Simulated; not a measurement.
Ionisation ladder of plutonium, from Pu LXVII to Pu LXXXVIII. Each ion is in the ground configuration listed by NIST, and IE = E(next ion) - E(this ion). Method: scalar-relativistic Kohn-Sham, LDA (Slater exchange, VWN5 correlation), spin-polarised, spherical densities, finite nucleus; open shells are filled with parallel spins first (spin-orbit coupling, left out, can overturn this in heavy ions); Fermi nuclear charge, rms radius 5.8948 fm; computed with a radial shooting solver on a logarithmic mesh with Libxc functionals.

| species | configuration | IE, Delta-SCF (eV) | <r> HOMO (bohr) | IE, NIST (eV) | kind | error (eV) |
|---|---|---|---|---|---|---|
| Pu LXVII | [Ar] 3d10 | 7914.1 | 0.130 | 7830 | theory | +84.1 |
| Pu LXVIII | [Ar] 3d9 | 8088.3 | 0.129 | 7990 | theory | +98.3 |
| Pu LXIX | [Ar] 3d8 | 8263.4 | 0.129 | 8170 | theory | +93.4 |
| Pu LXX | [Ar] 3d7 | 8439.2 | 0.128 | 8360 | theory | +79.2 |
| Pu LXXI | [Ar] 3d6 | 8615.5 | 0.127 | 8540 | theory | +75.5 |
| Pu LXXII | [Ar] 3d5 | 8841.0 | 0.126 | 8710 | theory | +131.0 |
| Pu LXXIII | [Ar] 3d4 | 9023.4 | 0.126 | 9130 | theory | -106.6 |
| Pu LXXIV | [Ar] 3d3 | 9206.6 | 0.125 | 9310 | theory | -103.4 |
| Pu LXXV | [Ar] 3d2 | 9390.5 | 0.124 | 9520 | theory | -129.5 |
| Pu LXXVI | [Ar] 3d1 | 9574.9 | 0.124 | 9700 | theory | -125.1 |
| Pu LXXVII | [Ar] | 10530.9 | 0.138 | 10230 | theory | +300.9 |
| Pu LXXVIII | [Ne] 3s2 3p5 | 10694.5 | 0.137 | 10390 | theory | +304.5 |
| Pu LXXIX | [Ne] 3s2 3p4 | 10855.7 | 0.137 | 10570 | theory | +285.7 |
| Pu LXXX | [Ne] 3s2 3p3 | 11064.0 | 0.136 | 10730 | theory | +334.0 |
| Pu LXXXI | [Ne] 3s2 3p2 | 11230.6 | 0.135 | 12060 | theory | -829.4 |
| Pu LXXXII | [Ne] 3s2 3p1 | 11394.6 | 0.135 | 12260 | theory | -865.4 |
| Pu LXXXIII | [Ne] 3s2 | 12699.8 | 0.133 | 12660 | theory | +39.8 |
| Pu LXXXIV | [Ne] 3s1 | 12883.1 | 0.133 | 12840 | theory | +43.1 |
| Pu LXXXV | [Ne] | 27610 | 0.0511 | 26480 | theory | +1130.0 |
| Pu LXXXVI | [He] 2s2 2p5 | 28052 | 0.0508 | 26920 | theory | +1131.9 |
| Pu LXXXVII | [He] 2s2 2p4 | 28485 | 0.0506 | 27400 | theory | +1085.1 |
| Pu LXXXVIII | [He] 2s2 2p3 | 29069 | 0.0503 | 27840 | theory | +1228.6 |

Reference values: NIST Atomic Spectra Database (exp. = measured, semi-emp. = semi-empirical, theory = theoretical value adopted there). The ionisation energy per charge of the ion left behind rises most, in proportion, at Pu LXXXV ([Ne]), from 153.37 to 324.82 eV. Open shells are spherical and high-spin; term and fine-structure splittings are not resolved. Spin-orbit splitting is averaged out at the scalar-relativistic level.

Timing: 23 timed runs behind this took 0.07 to 0.16 s of wall time each (median 0.12 s), on one thread (processor not recorded).
